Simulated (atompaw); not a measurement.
**How hard is this Cm (Z = 96) PAW (atompaw) potential?**

```
Element                 : Cm
Generator               : atompaw 4.2.0.5
Type                    : PAW
Functional              : PBEsol
Relativity              : scalar-relativistic
Frozen core             : [Rn] 5f7
Valence charge          : 3
Reference configuration : 6d1 7s0 7p0 (charge +2)
Partial waves           : 7s (bound, empty): rc 3.00 bohr; 7s channel at -0.65 Ry: rc 3.00 bohr; 7p (bound, empty): rc 3.00 bohr; 7p channel at 0.05 Ry: rc 3.00 bohr; 6d (bound): rc 3.00 bohr; 6d channel at -0.05 Ry: rc 3.00 bohr; 6f channel at 0.1 Ry: rc 3.00 bohr; 6f channel at 0.7 Ry: rc 3.00 bohr
Local potential         : troulliermartins scheme with l = 4 at 0 Ry, radius 2.95 bohr
Core correction         : smooth core density matched at 1.65 bohr
Augmentation charge     : gaussian compensation charge, radius 2.70 bohr; PAW radius 3.00 bohr; waves and projectors: custom polynom vanderbiltortho
```

The pseudo-atom Hamiltonian at the reference potential is diagonalised in spherical Bessel functions j_l(qr) that vanish at 20 bohr, with q² up to the cutoff. All-electron valence levels (Ry): 7s -1.1604, 7p -0.7605, 6d -1.0659.

Task: How do the lowest levels (Ry) of each channel move with the cutoff, and are there ghosts?

Result:

```json
{"cutoff (Ry)": "8", "s #1": "-6.7533", "s #2": "-1.1600", "s #3": "-0.4753", "p #1": "-2.9080", "p #2": "-0.7601", "p #3": "-0.3452", "d #1": "-1.0630", "d #2": "-0.4048", "f #1": "-0.3172", "f #2": "-0.1733", "Σ f·Δε (mRy)": "2.9"}
{"cutoff (Ry)": "10", "s #1": "-6.8049", "s #2": "-1.1602", "s #3": "-0.4753", "p #1": "-2.9399", "p #2": "-0.7603", "p #3": "-0.3452", "d #1": "-1.0654", "d #2": "-0.4053", "f #1": "-0.3172", "f #2": "-0.1733", "Σ f·Δε (mRy)": "0.5"}
{"cutoff (Ry)": "12", "s #1": "-6.8122", "s #2": "-1.1603", "s #3": "-0.4754", "p #1": "-2.9470", "p #2": "-0.7603", "p #3": "-0.3453", "d #1": "-1.0654", "d #2": "-0.4053", "f #1": "-0.3175", "f #2": "-0.1734", "Σ f·Δε (mRy)": "0.5"}
{"cutoff (Ry)": "15", "s #1": "-6.8125", "s #2": "-1.1604", "s #3": "-0.4754", "p #1": "-2.9487", "p #2": "-0.7605", "p #3": "-0.3453", "d #1": "-1.0656", "d #2": "-0.4054", "f #1": "-0.4343", "f #2": "-0.3155", "Σ f·Δε (mRy)": "0.3"}
{"cutoff (Ry)": "400", "s #1": "-6.8143", "s #2": "-1.1604", "s #3": "-0.4754", "p #1": "-2.9492", "p #2": "-0.7605", "p #3": "-0.3453", "d #1": "-1.0659", "d #2": "-0.4055", "f #1": "-0.6215", "f #2": "-0.3164", "Σ f·Δε (mRy)": "0.0"}
```

Result: ghost states, extra bound levels that the all-electron valence spectrum of the same l lacks: s at -92.7 eV, p at -40.1 eV, f at -8.5 eV (a true bound ghost makes a file unfit for plane-wave use); 10 mRy is reached at 8 Ry and 1 mRy at 10 Ry.

Run time: the atompaw run behind this took 20 s of wall time on one thread (processor not recorded).
